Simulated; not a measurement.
Isolated molecules relaxed with PBE0-D4/def2-TZVP; ΔE leaves out vibrations. CCSD(T)/CBS adds triple-zeta CCSD(T) − MP2 to the extrapolated MP2 energy (def2 sets, frozen cores). This one scheme is used for every species. Functionals use def2-TZVPP. Each species was taken in one conformer, which may not be the lowest.

`[OH][Al]([F])[CH2]CF` + `BO` → `B[O][Al]([OH])[F]` + `CCF`  (ligand exchange at the Al–C bond)

```json
{"level": "revPBE-D4", "ΔE (kJ/mol)": "-110.8", "difference from CCSD(T)/CBS": "16.4"}
{"level": "BLYP-D4", "ΔE (kJ/mol)": "-122.9", "difference from CCSD(T)/CBS": "4.3"}
{"level": "r2SCAN-D4", "ΔE (kJ/mol)": "-126.3", "difference from CCSD(T)/CBS": "0.9"}
{"level": "BHLYP-D4", "ΔE (kJ/mol)": "-138.5", "difference from CCSD(T)/CBS": "-11.3"}
{"level": "ωB97M-V", "ΔE (kJ/mol)": "-121.8", "difference from CCSD(T)/CBS": "5.4"}
{"level": "BLYP", "ΔE (kJ/mol)": "-125.5", "difference from CCSD(T)/CBS": "1.7"}
{"level": "r2SCAN", "ΔE (kJ/mol)": "-126.8", "difference from CCSD(T)/CBS": "0.4"}
{"level": "PBE0", "ΔE (kJ/mol)": "-119.0", "difference from CCSD(T)/CBS": "8.2"}
{"level": "r2SCAN0", "ΔE (kJ/mol)": "-130.2", "difference from CCSD(T)/CBS": "-3.0"}
{"level": "BHLYP", "ΔE (kJ/mol)": "-140.4", "difference from CCSD(T)/CBS": "-13.2"}
{"level": "HF/def2-SVP", "ΔE (kJ/mol)": "-150.5", "difference from CCSD(T)/CBS": "-23.3"}
{"level": "MP2/def2-SVP", "ΔE (kJ/mol)": "-130.4", "difference from CCSD(T)/CBS": "-3.2"}
{"level": "HF/def2-TZVPP", "ΔE (kJ/mol)": "-154.7", "difference from CCSD(T)/CBS": "-27.5"}
{"level": "MP2/def2-TZVPP", "ΔE (kJ/mol)": "-129.3", "difference from CCSD(T)/CBS": "-2.1"}
{"level": "CCSD/def2-TZVPP", "ΔE (kJ/mol)": "-132.0", "difference from CCSD(T)/CBS": "-4.8"}
{"level": "CCSD(T)/def2-TZVPP", "ΔE (kJ/mol)": "-127.5", "difference from CCSD(T)/CBS": "-0.3"}
{"level": "CCSD(T)/CBS", "ΔE (kJ/mol)": "-127.2", "difference from CCSD(T)/CBS": "0"}
```

Largest T1 diagnostic among the species: 0.014.

Leaving LDA and LC-ωPBE aside and taking each functional with its dispersion term where it has one, the values, not all of them listed here, spread over 29.0 kJ/mol, from BHLYP-D4 to PBE-D4. LDA lies +3.5 kJ/mol from PBE without D4. From PBE to PBE0 (25 % exact exchange), in def2-TZVPP and without D4, ΔE moves by −8.2 kJ/mol. In def2-TZVPP, CCSD(T) changes the Hartree–Fock value by +27.3 kJ/mol (the triples alone add +4.5 kJ/mol) and MP2 changes it by +25.4 kJ/mol.

CCSD(T)/CBS has its own doubt, a few kJ/mol and more with outer-core shells, so smaller differences from it don't rank the levels.

Wall-clock times of runs on species here (5 to 11 atoms): revPBE-D4/def2-TZVPP single point (4 runs), 0.55 to 9.5 s each; PBE-D4/def2-TZVPP single point (4 runs), 0.75 to 3 s each; BHLYP-D4/def2-TZVPP single point (4 runs), 0.66 to 12 s each; LC-wPBE/def2-TZVPP single point (2 runs), 3 to 11 s each; PBE0-D4/def2-TZVP relaxation (4 runs), 3.9 to 30 s each; PBE0-D4/def2-TZVP vibrational analysis (4 runs), 13 s to 6.2 min each. They ran on 2 to 4 threads of Arm Neoverse V1 (where recorded). Some hosts were shared with other jobs. The program was a development build.
